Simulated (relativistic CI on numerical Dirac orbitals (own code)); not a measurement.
# Level scheme of Cn⁹³⁺

Method of calculation: Dirac-Coulomb-Breit CI, separate exchange-only KLI orbitals for each configuration, a model potential for QED, unscaled Slater integrals (own radial code, finite nucleus).

Configuration list (outside the closed core [Ne]): 3s2.3p6.3d, 3s2.3p5.3d2, 3s.3p6.3d2, 3s2.3p6.4s, 3s2.3p6.4p, 3s2.3p6.4d, 3s2.3p5.3d.4s, 3s2.3p6.4f, 3s2.3p5.3d.4p, 3p6.3d3, 3p5.3d4, 3p5.3d3.4s. Double excitations out of closed p, d and f shells are left out; levels of such configurations are missing from the list, as are those of other unlisted configurations, and high levels can miss mixing partners. These lack a partner that the ground configuration has and come out too high: 3s2.3p5.3d.4p.

The lowest level is 3s2.3p6.3d 2D_3/2, with 100 % of that term; Hund's rules for 3s2.3p6.3d give 2D with J = 3/2, in agreement.

```tsv
No.	Configuration	Term	J	E (eV)	%	Next component (%)	Lifetime (s)
1	3s2.3p6.3d	2D	3/2	0.00	100		
2	3s2.3p5.3d2	4D°	3/2	442.60	32	28 4F°	1.05e-10
3	3s2.3p5.3d2	4D°	1/2	452.28	73	24 2P°	1.38e-11
4	3s2.3p5.3d2	4F°	5/2	453.96	30	24 2D°	2.81e-11
5	3s2.3p5.3d2	2G°	7/2	454.34	36	28 2F°	4.02e-02
6	3s2.3p5.3d2	2P°	3/2	500.83	38	17 2D°	5.60e-11
7	3s2.3p6.3d	2D	5/2	523.96	100		1.27e-09
8	3s2.3p5.3d2	4D°	5/2	954.82	48	24 2F°	5.50e-10
9	3s2.3p5.3d2	4G°	9/2	958.64	69	22 2G°	8.80e-10
10	3s2.3p5.3d2	4F°	7/2	966.83	49	23 4D°	2.93e-11
11	3s2.3p5.3d2	2H°	11/2	975.09	78	22 4G°	1.72e-06
12	3s2.3p5.3d2	4D°	3/2	975.66	49	32 2D°	5.92e-12
13	3s2.3p5.3d2	4P°	5/2	977.19	40	28 2F°	1.85e-11
14	3s2.3p5.3d2	2G°	7/2	979.92	42	29 2F°	1.36e-10
15	3s2.3p5.3d2	2S°	1/2	994.32	37	28 4P°	7.60e-11
16	3s2.3p5.3d2	2G°	7/2	1000.10	36	35 2F°	5.57e-11
17	3s2.3p5.3d2	4D°	5/2	1004.04	51	37 2D°	4.08e-11
18	3s2.3p5.3d2	2G°	9/2	1006.68	66	21 2H°	4.28e-08
19	3s2.3p5.3d2	4S°	3/2	1011.90	39	28 2D°	4.94e-11
20	3s2.3p5.3d2	2D°	3/2	1042.62	49	22 4F°	1.13e-13
21	3s2.3p5.3d2	2F°	5/2	1049.91	80	13 2D°	1.04e-13
22	3s2.3p5.3d2	2P°	1/2	1059.33	73	21 4D°	9.80e-14
23	3s2.3p5.3d2	4G°	11/2	1479.59	78	22 2H°	6.69e-10
24	3s2.3p5.3d2	2D°	5/2	1496.57	53	19 2F°	5.61e-11
25	3s2.3p5.3d2	4F°	9/2	1498.57	53	40 2G°	6.40e-10
26	3s2.3p5.3d2	2F°	7/2	1506.12	51	42 4D°	9.11e-13
27	3s2.3p5.3d2	2P°	1/2	1520.04	60	26 2S°	1.97e-10
28	3s2.3p5.3d2	2F°	7/2	1542.27	48	32 4D°	3.12e-13
29	3s2.3p5.3d2	2P°	3/2	1560.37	50	27 2D°	2.61e-12
30	3s2.3p5.3d2	2D°	5/2	1577.13	59	16 2F°	8.69e-14
```

Energies count from the lowest computed level; ° marks odd parity; lifetimes are radiative, by E1, M1, E2, M2, E3 decay to levels of this space only.

The mean weight of the leading LS term, summed over parents, in these 30 levels is 56 %, and that of the leading jj configuration (from the same eigenvectors) 100 %, so jj coupling describes them better and the LS labels are nominal.

At this charge energies of transitions that change n are usually good to better than 1 %, and those within a shell (Δn = 0) to a few per cent.

LS names give the leading component of a level, which can be under half, so a name can repeat, a term be missing and a line seem to break the LS rules.

Run time: the calculation behind this took 0.4 s (wall time) on one thread of Intel Xeon 6975P-C (Granite Rapids). The host was shared with other jobs.
